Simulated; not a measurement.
Consider the isomerisation: `[SeH][CH]1[CH2][GeH2]1` → `[CH3][GeH2][CH]=[Se]`.

Computed with an electronic-structure code on PBE0-D4/def2-TZVP structures; ΔE is electronic, products minus reactants. CBS: MP2 limit from def2 TZ/QZ plus the TZ coupled-cluster correction, frozen cores. DFT in def2-TZVPP. For Ge, Se outer-core shells are correlated without core-valence functions, which leaves a few kJ/mol of doubt a bond. Scalar relativity is left out up to krypton. One conformer a species, not always the lowest.

```json
{"level": "PBE-D4", "ΔE (kJ/mol)": "-54.0", "difference from CCSD(T)/CBS": "10.8"}
{"level": "PBE0-D4", "ΔE (kJ/mol)": "-49.3", "difference from CCSD(T)/CBS": "15.5"}
{"level": "ωB97X-V", "ΔE (kJ/mol)": "-54.1", "difference from CCSD(T)/CBS": "10.7"}
{"level": "ωB97M-V", "ΔE (kJ/mol)": "-57.3", "difference from CCSD(T)/CBS": "7.5"}
{"level": "PBE", "ΔE (kJ/mol)": "-55.0", "difference from CCSD(T)/CBS": "9.8"}
{"level": "CCSD(T)/def2-TZVPP", "ΔE (kJ/mol)": "-70.3", "difference from CCSD(T)/CBS": "-5.5"}
{"level": "HF/def2-QZVPP", "ΔE (kJ/mol)": "-83.8", "difference from CCSD(T)/CBS": "-19.0"}
{"level": "MP2/def2-QZVPP", "ΔE (kJ/mol)": "-57.7", "difference from CCSD(T)/CBS": "7.1"}
{"level": "MP2/CBS(def2)", "ΔE (kJ/mol)": "-55.7", "difference from CCSD(T)/CBS": "9.1"}
{"level": "CCSD/CBS(def2)", "ΔE (kJ/mol)": "-63.2", "difference from CCSD(T)/CBS": "1.6"}
{"level": "CCSD(T)/CBS", "ΔE (kJ/mol)": "-64.8", "difference from CCSD(T)/CBS": "0"}
```

Largest T1 diagnostic among the species: 0.013.

From PBE to PBE0 (25 % exact exchange), in def2-TZVPP and without D4, ΔE moves by +5.0 kJ/mol. In def2-TZVPP, CCSD(T) changes the Hartree–Fock value by +14.4 kJ/mol (the triples alone add −1.6 kJ/mol) and MP2 changes it by +23.5 kJ/mol.

CCSD(T)/CBS has its own doubt, a few kJ/mol and more with outer-core shells, so smaller differences from it don't rank the levels.

Wall times of runs on species here (10 atoms): PBE-D4/def2-TZVPP single point (2 runs), 3 to 3.4 s each; PBE0-D4/def2-TZVPP single point (2 runs), 3.9 to 4.1 s each; wB97X-V/def2-TZVPP single point (2 runs), 11 s each; MP2/def2-QZVPP single point (2 runs), 33 to 41 s each; PBE0-D4/def2-TZVP relaxation (2 runs), 38 to 49 s each; CCSD(T)/def2-TZVPP single point (2 runs), 4.5 to 4.6 min each. They ran on 4 threads of Arm Neoverse V1. The hosts were shared with other jobs. The program was a development build.
